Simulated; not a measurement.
Ge2H10Si2, SMILES `[SiH3][SiH2][GeH2][GeH3]`. Total charge 0; spin multiplicity 1.

Z-matrix (Å, degrees):
```
Si
Si 1 2.337
H 1 1.488 2 109.4
H 1 1.488 2 111.5 3 120.3
H 1 1.488 2 109.8 3 -119.0
Ge 2 2.380 1 109.5 3 61.4
H 2 1.490 1 109.5 3 -57.7
H 2 1.490 1 110.3 3 -176.8
Ge 6 2.424 2 110.2 1 -54.4
H 6 1.540 2 110.7 1 -175.7
H 6 1.541 2 109.6 1 65.4
H 9 1.538 6 110.1 2 -55.8
H 9 1.538 6 109.8 2 63.5
H 9 1.537 6 111.1 2 -176.3
```

(1) What are the harmonic wavenumbers in cm⁻¹ at PBE0-D4/def2-TZVP (finite differences of forces, unscaled)? (An estimate is asked.)

(2) Is this a minimum?

(3) Give the ideal-gas thermochemistry at 298.15 K and 1 bar (rigid rotor, harmonic oscillator; point group C1, symmetry number 1).

(4) And at 400, 500, 600, 800 and 1000 K?

## Answers

(1) The program gave: 21, 60, 70, 97, 110, 261, 300, 337, 340, 428, 434, 449, 508, 529, 624, 641, 683, 722, 800, 858, 873, 883, 883, 918, 938, 940, 2125, 2133, 2144, 2154, 2155, 2201, 2211, 2214, 2225, 2226.

(2) Yes, all 36 modes are real.

(3) Zero-point energy 212.3 kJ/mol; H(298) − E = 242.7 kJ/mol; entropy 443.2 J/(mol·K), of which translation 175.6, rotation 126.1, vibration 141.4; G(298) − E = 110.6 kJ/mol. Modes under 100 cm⁻¹ are hindered rotations or soft bends, so the harmonic entropy is rough.

(4) 
```json
{"T (K)": "400", "H − E (kJ/mol)": "260.8", "S (J/mol/K)": "495.1", "G − E (kJ/mol)": "62.8"}
{"T (K)": "500", "H − E (kJ/mol)": "281.0", "S (J/mol/K)": "540.1", "G − E (kJ/mol)": "11.0"}
{"T (K)": "600", "H − E (kJ/mol)": "303.1", "S (J/mol/K)": "580.3", "G − E (kJ/mol)": "-45.1"}
{"T (K)": "800", "H − E (kJ/mol)": "351.8", "S (J/mol/K)": "650.2", "G − E (kJ/mol)": "-168.3"}
{"T (K)": "1000", "H − E (kJ/mol)": "405.1", "S (J/mol/K)": "709.6", "G − E (kJ/mol)": "-304.5"}
```

Wall-clock times of runs on this molecule (14 atoms): PBE0-D4/def2-TZVP relaxation, 81 s; PBE0-D4/def2-TZVP vibrational analysis, 7.4 min. They ran on 4 threads of Arm Neoverse V2. The hosts were shared with other jobs. The program was a development build.
